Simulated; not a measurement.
Reactions of CH6FGaSi, SMILES `F[CH]([SiH3])[GaH2]`.

Program: an electronic-structure code. Geometries: PBE0-D4/def2-TZVP. ΔE: electronic, gas phase. CCSD(T)/CBS adds triple-zeta CCSD(T) − MP2 to the extrapolated MP2 energy (def2 sets, frozen cores). This one scheme is used for every species. Double bonds are as drawn, so ΔE can hold a change between cis and trans. For As, Ga, Se outer-core shells are correlated without core-valence functions, which leaves a few kJ/mol of doubt a bond. Scalar relativity is left out up to krypton. Each species was taken in one conformer, which may not be the lowest.

```
                                                                             reaction  CCSD(T)/CBS(def2) (kcal/mol)
                         `F[CH]([SiH3])[GaH2]` + `BSC` → `C[S][GaH2]` + `BC(F)[SiH3]`                          -5.7
                   `F[CH]([SiH3])[GaH2]` + `CN1BC1` → `[GaH2][N]1BC1` + `CC(F)[SiH3]`                         -26.4
                 `F[CH]([SiH3])[GaH2]` + `F/C=C/F` → `F/C=[C](/F)[GaH2]` + `FC[SiH3]`                             ?
`F[CH]([SiH3])[GaH2]` + `C=CN(C)[SiH2]Cl` → `C=CN(C)[SiH3]` + `F[CH]([GaH2])[SiH2]Cl`                           3.5
               `F[CH]([SiH3])[GaH2]` + `NB(Cl)CF` → `FC[B](Cl)[GaH2]` + `NC(F)[SiH3]`                          35.5
                     `F[CH]([SiH3])[GaH2]` + `B[Se]C` → `C[Se][GaH2]` + `BC(F)[SiH3]`                         -10.7
                 `F[CH]([SiH3])[GaH2]` + `OC[AsH2]` → `[GaH2][AsH2]` + `OCC(F)[SiH3]`                         -24.5
                       `F[CH]([SiH3])[GaH2]` + `N=CO` → `O/C=[N]/[GaH2]` + `FC[SiH3]`                         -12.2
                       `F[CH]([SiH3])[GaH2]` + `OBCl` → `[Cl][GaH2]` + `OBC(F)[SiH3]`                             ?
                            `F[CH]([SiH3])[GaH2]` + CH₃OH → `C[O][GaH2]` + `FC[SiH3]`                             ?
```

Task: Fill in the missing values. (An estimate is asked.)

Result: The calculation gave: `F[CH]([SiH3])[GaH2]` + `F/C=C/F` → `F/C=[C](/F)[GaH2]` + `FC[SiH3]`: -4.7 kcal/mol; `F[CH]([SiH3])[GaH2]` + `OBCl` → `[Cl][GaH2]` + `OBC(F)[SiH3]`: -13.2 kcal/mol; `F[CH]([SiH3])[GaH2]` + CH₃OH → `C[O][GaH2]` + `FC[SiH3]`: -19.2 kcal/mol.

Largest T1 diagnostic: 0.016, for `O/C=[N]/[GaH2]`.

Wall-clock times of runs on species here (4 to 14 atoms): PBE0-D4/def2-TZVP relaxation (28 runs), 2.7 s to 2.8 min each on 2 to 4 threads, plus one NVIDIA H100 GPU for one of the runs; PBE0-D4/def2-TZVP vibrational analysis (24 runs), 6 s to 5.1 min each on 2 to 4 threads, plus one NVIDIA H100 GPU for one of the runs. They ran on various AMD EPYC, Arm Neoverse and Intel Xeon processors (where recorded). Some hosts and some GPUs were shared, and the program was a development build.
